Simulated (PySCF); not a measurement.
# ²⁹Si chemical shifts

Computed data (PySCF 2.14.0 with density-fitted response routines): shieldings: GIAO PBE0/pcSseg-1, coordinates at the GFN2-xTB level. No solvent, one conformer, one averaged value for each set of equivalent atoms, non-relativistic.

Shieldings were converted by a linear fit to measured shifts: ²⁹Si: δ = 279.94 − 0.822σ (rms 8.9 ppm, 72 shifts, 25.8 ppm with the 6 outliers that the fit left out vs TMS, solution or neat liquid). A few per cent of atoms miss by over 2 rms, more outside the fitted compound classes.

Problem. Give the ²⁹Si shifts of `C[C@H](Cl)/C(=C/O[SiH3])C[SiH3]`, `N#C[Si@@H]1C[C@@H](C[SiH3])C=CO1`, `C#CC#C[Si@@H](OCC)[SiH2]N`, `[SiH3]C[C@@H]1C[C@]1(Cl)CO[SiH3]`.

Solution. 
```
                                                                 compound                                             environment  δ (ppm)
       [CH3:1][C@H:2]([Cl:3])/[C:4](=[CH:5]/[O:6][SiH3:7])[CH2:8][SiH3:9]                           Si7: silicon bonded to O, 3 H    -37.6
       [CH3:1][C@H:2]([Cl:3])/[C:4](=[CH:5]/[O:6][SiH3:7])[CH2:8][SiH3:9]                           Si9: silicon bonded to C, 3 H    -64.8
[N:1]#[C:2][Si@@H:3]1[CH2:4][C@@H:5]([CH2:6][SiH3:7])[CH:8]=[CH:9][O:10]1  Si3: silicon bonded to 2 C, O, H, in a 6-membered ring    -37.6
[N:1]#[C:2][Si@@H:3]1[CH2:4][C@@H:5]([CH2:6][SiH3:7])[CH:8]=[CH:9][O:10]1                           Si7: silicon bonded to C, 3 H    -67.9
    [CH:1]#[C:2][C:3]#[C:4][Si@@H:5]([O:6][CH2:7][CH3:8])[SiH2:9][NH2:10]                      Si5: silicon bonded to C, O, Si, H    -42.0
    [CH:1]#[C:2][C:3]#[C:4][Si@@H:5]([O:6][CH2:7][CH3:8])[SiH2:9][NH2:10]                       Si9: silicon bonded to N, Si, 2 H    -56.1
       [SiH3:1][CH2:2][C@@H:3]1[CH2:4][C@:5]1([Cl:6])[CH2:7][O:8][SiH3:9]                           Si9: silicon bonded to O, 3 H    -39.7
       [SiH3:1][CH2:2][C@@H:3]1[CH2:4][C@:5]1([Cl:6])[CH2:7][O:8][SiH3:9]                           Si1: silicon bonded to C, 3 H    -67.5
```

Problem. Order these by ²⁹Si shift, lowest first.
A. C[C@H]([SiH3])C(=S)CF
B. C/C=C(/[SiH2]F)SC
C. FC[SiH2]c1ccccn1

Solution. C (-51.4 ppm, silicon bonded to 2 C, 2 H), A (-42.4 ppm, silicon bonded to C, 3 H), B (-16.6 ppm, silicon bonded to C, F, 2 H).

Cost: 7 timed runs behind this (PBE0/pcSseg-1 NMR shielding; inputs of 16 to 22 atoms) took 56 s to 2.3 min of wall time each (median 1.7 min), on one thread of various Arm Neoverse and Intel Xeon processors. The hosts were shared with other jobs, which can slow a run.
